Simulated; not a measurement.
Abridged output of a molecular run:

```
Functional definition: HF
1373 factors; integrals over basis functions are off by at most 1.3e-3 eV
mean field evaluation 1: about -13333.6640 eV, gradient 4.2e1 eV
mean field evaluation 2: about -13333.8614 eV, gradient 4.3e1 eV
mean field evaluation 4: about -13338.0859 eV, gradient 4.5e0 eV
mean field evaluation 8: about -13338.1560 eV, gradient 3.2e-1 eV
mean field -13338.15651036 eV, -490.1682108284 hartree, gradient 1.8e-6 eV, S^2 0.000000; 0 other end points of the search recorded, 0 dependent functions left out
8 core orbitals not correlated: weight in the atoms' cores, before any rotation towards them, 1.000 or more for the frozen orbitals, at most 0.000 for the correlated occupied ones
reference -13338.15651036 eV, -490.1682108284 hartree; 23, 23 occupied and 106, 106 virtual orbitals, 1373 factors
second order -32.81672853 eV of doubles, -0.00000000 eV of singles
cycle   1  -33.18954011 eV  change   -3.7e-1 eV  update   1.2e-1
cycle   2  -33.90834015 eV  change   -7.2e-1 eV  update   3.6e-2
cycle   3  -34.10156439 eV  change   -1.9e-1 eV  update   1.8e-2
cycle   4  -34.09898276 eV  change    2.6e-3 eV  update   4.1e-3
cycle   5  -34.09676493 eV  change    2.2e-3 eV  update   1.8e-3
cycle   6  -34.09759024 eV  change   -8.3e-4 eV  update   5.0e-4
cycle   7  -34.09745066 eV  change    1.4e-4 eV  update   1.9e-4
cycle   8  -34.09730304 eV  change    1.5e-4 eV  update   6.3e-5
cycle   9  -34.09731137 eV  change   -8.3e-6 eV  update   2.6e-5
perturbative correction -0.95405451 eV, -0.0350608567 hartree
Total energy: -13373.20787624 eV, -491.4563247658 hartree
```

Its atoms:

Cartesian coordinates in Å:
```
F 0.312 1.201 2.328
C 0.220 0.649 1.127
C 0.950 0.982 0.073
C 0.563 0.108 -1.064
F 0.247 0.828 -2.180
F 1.606 -0.691 -1.449
C -0.627 -0.727 -0.583
C -0.760 -0.448 0.919
H 1.725 1.731 0.016
H -0.455 -1.779 -0.808
H -1.515 -0.403 -1.126
H -1.767 -0.138 1.211
H -0.499 -1.313 1.537
```

(1) Which basis set was used?
A. cc-pV(T+d)Z
B. def2-SVP
C. def2-QZVPP
D. def2-SVPD

(2) Write the keys of the input that set method, charge and spin (a neutral closed shell needs none for the last two).

Results:

(1) B. It gives 137 functions.

(2) 
```yaml
correlation: {method: ccsd_t}
```

Wall-clock time of a run on this molecule (13 atoms): CCSD(T)/def2-SVP single point, 32 s. It ran on 4 threads of Arm Neoverse V1. The host was shared, so the time is rough. The program was a development build.
